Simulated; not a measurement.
Reactions of CH₆FGeNO, SMILES `[NH2][GeH]([OH])[CH2]F`.

Calculated with an electronic-structure code (gas phase, PBE0-D4/def2-TZVP geometries, no zero-point term in ΔE). CCSD(T)/CBS is the MP2 limit (def2-TZVPP, def2-QZVPP) plus CCSD(T) − MP2 in def2-TZVPP, frozen cores. This one scheme is used for every species. Functionals use def2-TZVPP. B3LYP here is the variant with VWN-RPA as its local correlation; programs differ in this. Triplets are unrestricted, without spin–orbit coupling. For Ga, Ge outer-core shells are correlated without core-valence functions, which leaves a few kJ/mol of doubt a bond. Scalar relativity is left out up to krypton. One conformer a species, not always the lowest.

| reaction | CCSD(T)/CBS(def2) (eV) |
| --- | --- |
| `[NH2][GeH]([OH])[CH2]F` → `[CH]F` + `[NH2][GeH2][OH]` | 3.97 |
| `[NH2][GeH]([OH])[CH2]F` + H₂ → `[NH2][GeH2][OH]` + `CF` | -0.37 |
| `[NH2][GeH]([OH])[CH2]F` + H₂ → `[NH2][GeH2][CH2]F` + H₂O | ? |
| `[NH2][GeH]([OH])[CH2]F` → `[OH][GeH2][NH]CF` | ? |
| `[NH2][GeH]([OH])[CH2]F` → `[CH2]` (triplet) + `[NH2][GeH]([OH])[F]` | 2.82 |
| `[NH2][GeH]([OH])[CH2]F` + CH₄ → `[CH3][GeH]([NH2])[OH]` + `CF` | -0.17 |
| `[NH2][GeH]([OH])[CH2]F` + H₂S → `[NH2][GeH]([OH])[SH]` + `CF` | -0.82 |
| `[NH2][GeH]([OH])[CH2]F` + `CCC` → `[NH2][GeH2][OH]` + `CCCCF` | 0.08 |
| `[NH2][GeH]([OH])[CH2]F` → `NCF` + `[OH][GeH]` | 1.29 |
| `[NH2][GeH]([OH])[CH2]F` + `C[NH][GaH][SH]` → `[NH2][GeH]([OH])[SH]` + `C[NH][GaH][CH2]F` | ? |

Problem. Fill in the missing values. (Estimate.)

Solution. The program gave: `[NH2][GeH]([OH])[CH2]F` + H₂ → `[NH2][GeH2][CH2]F` + H₂O: +0.22 eV; `[NH2][GeH]([OH])[CH2]F` → `[OH][GeH2][NH]CF`: +0.02 eV; `[NH2][GeH]([OH])[CH2]F` + `C[NH][GaH][SH]` → `[NH2][GeH]([OH])[SH]` + `C[NH][GaH][CH2]F`: +0.42 eV.

Largest T1 diagnostic: 0.018, for `[CH]F`.

Wall times of runs on species here (2 to 14 atoms): PBE0-D4/def2-TZVPP single point (20 runs), 0.05 to 3.9 s each; PBE0-D4/def2-TZVP relaxation (20 runs), 0.15 to 63 s each; MP2/def2-QZVPP single point (12 runs), 6 to 45 s each; PBE0-D4/def2-TZVP vibrational analysis (20 runs), 0.15 s to 5.5 min each. They ran on 2 to 4 threads of various AMD EPYC, Arm Neoverse and Intel Xeon processors (where recorded). Some hosts were shared, and the program was a development build.
